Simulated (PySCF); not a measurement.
**Basis and Hamiltonian dependence of the excitation energy of Po**

Po [Xe] 4f14 5d10 6s2 6p4 (3P) → Po [Xe] 4f14 5d10 6s1 6p5, s spin flipped. Calculated with PySCF 2.14 from differences of total energies of unrestricted determinants, without spin-orbit coupling. Values in eV.

| basis | Hamiltonian | functions | UHF | PBE | PBE0 | MP2 (valence) |
| --- | --- | --- | --- | --- | --- | --- |
| aug-cc-pwCVDZ-PP with ECP60MDF | ECP | 48 | 14.050 | 11.921 | 12.477 | 12.722 |
| aug-cc-pVTZ-PP with ECP60MDF | ECP | 55 | 14.045 | 11.911 | 12.466 | 12.662 |
| def2-TZVPPD with the def2 core potential (60 electrons) | ECP | 59 | 14.041 | 11.916 | 12.469 | 12.677 |
| aug-cc-pVTZ-PP with one added diffuse shell each of d, f type with ECP60MDF | ECP | 67 | 14.044 | 11.911 | 12.466 | 12.662 |
| x2c-TZVPPall | spin-free X2C | 83 | 14.025 | 11.852 | 12.408 | 12.693 |
| def2-QZVPPD with the def2 core potential (60 electrons) | ECP | 91 | 14.041 | 11.911 | 12.466 | 12.640 |
| aug-cc-pwCVTZ-PP with ECP60MDF | ECP | 96 | 14.039 | 11.910 | 12.466 | 12.682 |
| aug-cc-pVQZ-PP with one added diffuse shell each of s, p, d, f, g type with ECP60MDF | ECP | 117 | 14.043 | 11.912 | 12.467 | 12.628 |
| aug-cc-pwCVTZ-DK3 | spin-free X2C | 125 | 14.003 | 11.856 | 12.406 | 12.662 |

Frozen in the all-electron rows: valence: [Xe] 4f14 5d10; with a core potential, the same shells as far as they lie outside it.

In the upper determinant the s electron has its spin opposite to the other open shell, which mixes two multiplicities. Spin-orbit coupling is strong in these open shells (close to jj coupling), so the scalar numbers refer to model states. The upper state lies above the first ionisation limit, but in LS coupling its spin forbids autoionisation to the ground ion; at this Z spin-orbit coupling breaks that rule.
